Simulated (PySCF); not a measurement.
Correlation energy of Cu³⁺ (copper, charge +3)

[Ar] 3d8, high-spin 3F determinant. Computed with PySCF 2.14 in def2-QZVPPD (11s6p5d4f2g, 100 functions), with the non-relativistic Hamiltonian (point nucleus). Frozen: [Ar]; 8 electrons correlated.

```json
{"level": "CCSD", "correlation energy (mhartree)": "-232.44"}
{"level": "(T)", "correlation energy (mhartree)": "-3.53"}
{"level": "CCSD(T)", "correlation energy (mhartree)": "-235.97"}
```

Diagnostics: T1 = 0.0039, D1 = 0.0057, largest double amplitude 0.012.

Is a single reference adequate?

Yes: T1 lies below 0.03 and no double amplitude reaches 0.07.
